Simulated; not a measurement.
Ionisation ladder of nitrogen, from N to N6+. Each ion is in the ground configuration listed by NIST, and IE = E(next ion) - E(this ion), with E = 0 for the bare nucleus. All-electron calculation, Dirac Kohn-Sham, BLYP, spin-unpolarised, spherical densities, finite nucleus; open shells fill j = l - 1/2 first; Fermi nuclear charge, rms radius 2.5582 fm. Program: a radial shooting solver on a logarithmic mesh with Libxc functionals.

species  configuration  IE, Delta-SCF (eV)  <r> HOMO (bohr)  IE, NIST (eV)       kind  error (eV)
N         [He] 2s2 2p3              13.561             1.49         14.534       exp.      -0.973
N+        [He] 2s2 2p2              28.886             1.28         29.601  semi-emp.      -0.716
N2+       [He] 2s2 2p1              47.179             1.14         47.445  semi-emp.      -0.266
N3+           [He] 2s2              77.807             1.11         77.474       exp.      +0.334
N4+           [He] 2s1              97.374             1.05         97.890       exp.      -0.516
N5+               [He]              561.54            0.227         552.07     theory        +9.5
N6+                1s1              657.19            0.217         667.05     theory        -9.9

Reference values: NIST Atomic Spectra Database (exp. = measured, semi-emp. = semi-empirical, theory = theoretical value adopted there). The ionisation energy per charge of the ion left behind rises most, in proportion, at N5+ ([He]), from 19.475 to 93.591 eV. Against the entries that are not theoretical the mean signed error is -2.0 % and the largest -6.7 %. Spin polarisation and multiplet splitting are left out, so open shells lie too high by an amount that depends on their filling.

Beside tabulated values, note that spin-unpolarised runs miss the spin-polarisation part of the exchange energy of open shells.

Cost: 7 timed runs behind this needed 0.02 to 0.06 s of wall time each (median 0.04 s), on one thread (processor not recorded).
